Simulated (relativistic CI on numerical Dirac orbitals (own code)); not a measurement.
# Forbidden lines of Cn XXII

Method of calculation: Dirac-Coulomb-Breit CI, KLI orbitals optimised for each configuration, model QED, unscaled Slater integrals (own radial code, finite nucleus).

Configuration list (outside the closed core [Xe] 4f14 5d10 6p6): 5f5 6s2, 5f7, 5f6 6s, 5f6 7s, 5f4 6s2 7s, 5f5 6s 7s, 5f3 6s2 7s2. Levels of other configurations are missing.

```
λ vac (Å)                 Lower                  Upper  Type   A (s⁻¹)  E lower (eV)  E upper (eV)
   1250.2   5f5 6s2 6H°_5/2 [3]   5f5 6s2 2D°_5/2 [25]    M1  2.97e+03        6.3509       16.2678
   1336.4   5f5 6s2 6H°_7/2 [2]   5f5 6s2 2G°_7/2 [22]    M1  1.07e+03        5.6368       14.9146
   1447.8   5f5 6s2 6H°_5/2 [3]   5f5 6s2 2G°_7/2 [22]    M1  4.19e+03        6.3509       14.9146
   1548.3   5f5 6s2 6H°_7/2 [2]   5f5 6s2 6F°_5/2 [16]    M1  3.02e+03        5.6368       13.6446
   1559.8   5f5 6s2 6F°_3/2 [4]   5f5 6s2 2P°_1/2 [21]    M1  5.51e+03        6.7452       14.6938
   1572.5   5f5 6s2 6H°_7/2 [2]   5f5 6s2 4I°_9/2 [15]    M1  7.62e+03        5.6368       13.5212
   1643.1   5f5 6s2 6H°_9/2 [6]   5f5 6s2 4G°_7/2 [24]    M1  2.81e+03        8.2113       15.7569
   1661.4   5f5 6s2 6F°_3/2 [4]   5f5 6s2 4F°_3/2 [17]    M1  2.29e+03        6.7452       14.2079
   1699.9   5f5 6s2 6H°_5/2 [3]   5f5 6s2 6F°_5/2 [16]    M1  4.93e+03        6.3509       13.6446
   1797.0   5f5 6s2 6F°_3/2 [4]   5f5 6s2 6F°_5/2 [16]    M1  2.19e+03        6.7452       13.6446
   1803.0  5f5 6s2 2L°_15/2 [7]  5f5 6s2 4M°_17/2 [23]    M1  3.10e+03        8.4339       15.3104
   1838.1   5f5 6s2 4G°_5/2 [1]    5f5 6s2 6F°_3/2 [4]    M1  2.12e+03        0.0000        6.7452
   1856.3   5f5 6s2 6F°_1/2 [5]   5f5 6s2 4F°_3/2 [17]    M1  3.68e+03        7.5289       14.2079
   1952.2   5f5 6s2 4G°_5/2 [1]    5f5 6s2 6H°_5/2 [3]    M1  3.58e+03        0.0000        6.3509
   2033.3   5f5 6s2 6H°_9/2 [6]  5f5 6s2 6H°_11/2 [19]    M1  2.79e+03        8.2113       14.3090
   2124.2  5f5 6s2 2L°_15/2 [7]  5f5 6s2 4M°_15/2 [18]    M1  3.21e+03        8.4339       14.2707
   2199.5   5f5 6s2 4G°_5/2 [1]    5f5 6s2 6H°_7/2 [2]    M1  4.10e+03        0.0000        5.6368
   2215.4  5f5 6s2 4I°_11/2 [8]  5f5 6s2 6H°_13/2 [20]    M1  1.24e+03        9.0776       14.6740
   2370.0  5f5 6s2 4I°_11/2 [8]  5f5 6s2 6H°_11/2 [19]    M1  1.54e+03        9.0776       14.3090
   2388.6  5f5 6s2 4I°_13/2 [9]  5f5 6s2 6H°_13/2 [20]    M1  2.01e+03        9.4833       14.6740
```

Terms are leading LS components. Brackets give the number of a level in order of energy, since labels repeat. The list gives strong lines, with weight on those to low levels, among the lowest 200 of 2708 levels, so that lines to higher ones, which can be the strongest, are missing. Levels whose partners in the same complex of configurations lie outside the list can be far off, and so can their lines. Rates are taken at the computed energies, electric ones in the length gauge.

At this charge energies of transitions that change n are usually good to better than 1 %, and those within a shell (Δn = 0) to a few per cent. Terms inside the open d or f shell come out 10 to 20 % too wide with unscaled integrals.

From the table, what is the radiative lifetime of 5f5 6s2 6F°_5/2?

The listed rates from this level add up to about 1.01e+04 s⁻¹, 99 % of its decay; with all channels τ = 9.81e-05 s.

LS names give the leading component of a level, which can be under half, so a name can repeat, a term be missing and a line seem to break the LS rules.

The calculation behind this needed 2.7 s (wall time) on one thread (processor not recorded).
